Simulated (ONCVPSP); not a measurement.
## palladium: ONCV pseudisation with PBE, scalar-relativistic reference atom.

palladium (Pd), optimised norm-conserving Vanderbilt (ONCV), made with ONCVPSP 4.0.1 (PBE, scalar-relativistic). Core [Ar] 3d10, reference 4s2 4p6 4d10. Waves: 4s: rc 1.10 bohr, ncon 4, nbas 8, qcut 7.1 1/bohr, 1 projector; 4p: rc 1.35 bohr, ncon 4, nbas 8, qcut 9.9 1/bohr, 2 projectors, debl 1 Ha; 4d: rc 1.50 bohr, ncon 3, nbas 8, qcut 10 1/bohr, 1 projector. Local part: polynomial inside 1.00 bohr (lpopt 5, dvloc0 1 Ha). Core correction: polynomial model core, fcfact 0.7.

In the p channel the program set the typed energies aside and used -1.882, 0.250 Ha.

All-electron outer shells of the reference configuration (PBE, scalar-relativistic, ld1.x):

```tsv
shell	level (eV)	outermost node (bohr)	outermost maximum (bohr)
4s	-85.33	0.45	0.85
4p	-51.20	0.46	0.91
4d	-4.05	0.45	1.10
```

Task: Does the generator finish with these settings?

Result: Yes, a potential is produced and its reference levels are reproduced.

Task: Estimate the cutoffs (Ha) at which the residual kinetic energy of the hardest occupied pseudo-wave falls to 1 and 0.1 mHa per electron.

Result: 116 Ha and 147 Ha.

Task: Does the potential have ghost states?

Result: No bound ghost flagged; GHOST(+) flagged for s at 35.5 eV.

Task: Which valence shell sets the plane-wave cutoff?

Result: 4s: 116 Ha for 1 mHa per electron, against 34 Ha for 4p.

Its largest configuration-test error is +1.0 meV (4s2 4p6 4d8). 2 of 4 tests not solved or not reliable.

Timing: the ONCVPSP run behind this took 1.9 s on one thread (processor not recorded).
